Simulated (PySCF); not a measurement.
2-(1-methylpyrrol-2-yl)-1,3,4-oxadiazole (C7H7N3O), SMILES n1c(ocn1)-c1cccn1C. Heavy atoms are numbered as in [CH3:1][n:2]1[cH:3][cH:4][cH:5][c:6]1-[c:7]1[n:8][n:9][cH:10][o:11]1. Hydrogens are named by the atom that carries them.

Geometry optimised at r2SCAN-D4/def2-SVP. Other conformers were not sampled.

All values below come from PBE/def2-SVP (PySCF).

Atomic charges (e), one atom of each kind:

```csv
atom,Mulliken,IAO,Löwdin,meta-Löwdin
C1 (CH3),?,-0.31,0.03,-0.21
N2,-0.20,-0.02,0.08,0.01
C3 (CH),?,-0.10,-0.01,-0.07
C4 (CH),?,-0.20,-0.08,-0.17
C5 (CH),-0.03,-0.19,-0.05,-0.15
C6,0.07,0.00,-0.06,0.00
C7,?,0.25,0.01,0.24
N8,-0.15,-0.24,-0.11,-0.23
N9,?,-0.19,-0.07,-0.17
C10 (CH),0.15,0.11,0.02,0.13
O11,-0.17,-0.23,0.02,-0.23
H on C1,0.04,0.15,0.03,0.11
H on C3,?,0.15,0.02,0.11
H on C4,?,0.15,0.03,0.12
H on C5,?,0.16,0.03,0.12
H on C10,0.03,0.18,0.03,0.14
```

Problem. Some entries are withheld; supply them. (An estimate is asked for; the answer gives what the named calculation found.)

Solution. 
- C1 (CH3), Mulliken: 0.12
- C3 (CH), Mulliken: 0.07
- C4 (CH), Mulliken: -0.02
- C7, Mulliken: 0.08
- N9, Mulliken: -0.08
- H on C3, Mulliken: 0.01
- H on C4, Mulliken: -0.01
- H on C5, Mulliken: -0.01

Computed Mayer and Wiberg (Löwdin basis) orders of the bonds:
```
bond     Mayer  Wiberg
-------  -----  ------
C1–N2     0.98    1.05
N2–C3     1.23    1.32
C3–C4     1.40    1.51
C4–C5     1.33    1.41
N2–C6     1.20    1.23
C5–C6     1.40    1.42
C6–C7     1.09    1.18
C7–N8     1.62    1.77
N8–N9     1.15    1.34
N9–C10    1.74    1.92
C7–O11    1.20    1.27
C10–O11   1.12    1.31
```
